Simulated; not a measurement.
`CN([SiH3])[SiH2]O`. The species carries charge 0 and has multiplicity 1. All single points use the PBE0-D4/def2-TZVP geometry. It is one conformer, not always the lowest.

```xyz
14

C    -0.216   -1.284    0.872
N    -0.022    0.039    0.285
Si    1.350    0.927    0.853
Si   -1.011    0.532   -1.031
O    -0.516    0.049   -2.527
H     0.517   -2.014    0.509
H    -0.134   -1.245    1.964
H    -1.214   -1.666    0.639
H     1.377    2.241    0.165
H     2.623    0.199    0.586
H     1.254    1.115    2.328
H    -0.994    2.008   -1.099
H    -2.361   -0.037   -0.766
H    -0.654   -0.865   -2.776
```

**Question.** What is the dipole moment at ωB97M-V/def2-TZVPP? (Best estimate.)

**Answer.** The program gave: 2.13 D, with components (-0.43, -2.02, 0.53) D in this frame, pointing from negative to positive charge.

**Question.** And with PBE, r2SCAN, B3LYP? (Best estimate.)

**Answer.** Computed: PBE 2.07 D, r2SCAN 2.12 D, B3LYP 2.10 D.

**Question.** Give the Mulliken charges with ωB97M-V, B3LYP, r2SCAN in def2-TZVPP. (Estimate.)

**Answer.** The program gave:
| atom | ωB97M-V | B3LYP | r2SCAN |
| --- | --- | --- | --- |
| C1 | -0.28 | -0.22 | -0.10 |
| N2 | -0.30 | -0.26 | -0.30 |
| Si3 | 0.21 | 0.31 | 0.33 |
| Si4 | 0.39 | 0.48 | 0.50 |
| O5 | -0.37 | -0.39 | -0.41 |
| H6 | 0.13 | 0.11 | 0.07 |
| H7 | 0.13 | 0.10 | 0.07 |
| H8 | 0.11 | 0.09 | 0.06 |
| H9 | -0.02 | -0.06 | -0.06 |
| H10 | -0.04 | -0.08 | -0.08 |
| H11 | -0.03 | -0.07 | -0.08 |
| H12 | -0.03 | -0.08 | -0.08 |
| H13 | -0.06 | -0.11 | -0.11 |
| H14 | 0.17 | 0.18 | 0.19 |

B3LYP here is the variant with VWN-RPA as its local correlation; programs differ in this.

Wall times of runs on this molecule (14 atoms): PBE0-D4/def2-TZVPP single point, 4.1 s; wB97M-V/def2-TZVPP single point, 8 s; PBE0-D4/def2-TZVP relaxation, 60 s. They ran on one NVIDIA H100 GPU, with 2 threads of AMD EPYC 7R13. The hosts and some GPUs were shared with other jobs. The program was a development build.
